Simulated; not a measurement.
All-electron atom: Lr+ in [Rn] 5f14 7s2. Method: Dirac Kohn-Sham, BLYP, spin-unpolarised, spherical densities, finite nucleus; Fermi nuclear charge, rms radius 5.9 fm (estimated from 0.836 A^(1/3) + 0.57 fm); computed with a radial shooting solver on a logarithmic mesh with Libxc functionals.

Unscreened Slater integrals over Kohn-Sham orbitals (eV). Large and small components are both included.

F0(7s1/2,7s1/2): 7.7027
F0(7s1/2,5f7/2): 9.7819
G3(7s1/2,5f7/2): 0.50311
F0(7s1/2,5f5/2): 9.8080
G3(7s1/2,5f5/2): 0.46808
F0(7s1/2,6p3/2): 9.3614
G1(7s1/2,6p3/2): 1.3112
F0(5f7/2,5f7/2): 24.600
F2(5f7/2,5f7/2): 12.118
F4(5f7/2,5f7/2): 7.9036
F6(5f7/2,5f7/2): 5.8034
F0(5f7/2,5f5/2): 25.011
F2(5f7/2,5f5/2): 12.337
F4(5f7/2,5f5/2): 8.0534
G2(5f7/2,5f5/2): 12.312
G4(5f7/2,5f5/2): 8.0403
G6(5f7/2,5f5/2): 5.9075
F0(5f7/2,6p3/2): 17.971
F2(5f7/2,6p3/2): 7.3608
G2(5f7/2,6p3/2): 4.3592
G4(5f7/2,6p3/2): 3.2553
F0(5f5/2,5f5/2): 25.441
F2(5f5/2,5f5/2): 12.578
F4(5f5/2,5f5/2): 8.2223
F0(5f5/2,6p3/2): 18.116
F2(5f5/2,6p3/2): 7.2570
G2(5f5/2,6p3/2): 4.1038
G4(5f5/2,6p3/2): 3.0950
F0(6p3/2,6p3/2): 15.463
F2(6p3/2,6p3/2): 8.4156

Time and hardware: the run behind this needed 0.16 s of wall time on one thread (processor not recorded).
